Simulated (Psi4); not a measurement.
C$_{3}$H$_{13}$NSi$_{3}$ (SMILES C[Si@@H]1CC[SiH2]N1[SiH3]), singlet, at the geometry of the source list. Base run: Psi4 1.11 with B3LYP/STO-3G.

Geometry (Å):
```xyz
20

C     -0.7011     1.7957     1.7008
Si    -0.3923     0.7990     0.1771
C     -1.8313    -0.4060    -0.1710
C     -1.2239    -1.5128    -1.0429
Si     0.5972    -1.6600    -0.5269
N      0.9634    -0.2297     0.3308
Si     2.3863     0.4847    -0.2176
H     -0.8184     1.1537     2.5795
H      0.1233     2.4870     1.9013
H     -1.6141     2.3909     1.6014
H     -0.2530     1.6702    -1.0153
H     -2.1859    -0.8187     0.7810
H     -2.6730     0.0853    -0.6683
H     -1.2656    -1.2261    -2.1008
H     -1.7666    -2.4560    -0.9282
H      1.4394    -1.8655    -1.7302
H      0.7593    -2.7914     0.4130
H      2.2942     0.8272    -1.6584
H      3.5196    -0.4434     0.0071
H      2.6425     1.7160     0.5675
```
All else is at Psi4's defaults (density fitting).
Base energy -1033.27483 Eh.

Variants of this job, named by their change:

| change | ΔE vs base (kcal/mol) | <S^2> | SCF cycles | dipole (D) |
|---|---|---|---|---|
| base | 0.000 | 0.000 | 8 | 0.68 |
| charge = 1; multiplicity = 2 | 147.0 | 0.754 | 11 | - |
| charge = 1; multiplicity = 4 | 379.5 | 3.754 | 13 | - |
| charge = 0; multiplicity = 3 | 198.3 | 2.002 | 11 | 0.11 |
| charge = 0; multiplicity = 5 | ? | ? | 15 | ? |
| charge = 2; multiplicity = 1 | 470.9 | 0.000 | 15 | - |
| charge = -1; multiplicity = 2 | ? | ? | 12 | - |
| reference = unrestricted | 0.000 | 0.000 | 8 | 0.68 |

Task: Some entries are withheld; supply them.

Result: 
- charge = 0; multiplicity = 5, ΔE vs base (kcal/mol): 456.1
- charge = 0; multiplicity = 5, <S^2>: 6.004
- charge = 0; multiplicity = 5, dipole (D): 1.27
- charge = -1; multiplicity = 2, ΔE vs base (kcal/mol): 210.6
- charge = -1; multiplicity = 2, <S^2>: 0.752

Open shells are given as the SCF converged; they aren't shown to be the lowest states, and a large step between rows can be another state.

All states are at the same geometry, so the differences are vertical. Another spin state of an ion may lie lower. Anions depend strongly on diffuse functions, and one that lies above the neutral species isn't bound at this level. A row whose <S^2> is well above S(S+1) is a mixture of spin states.
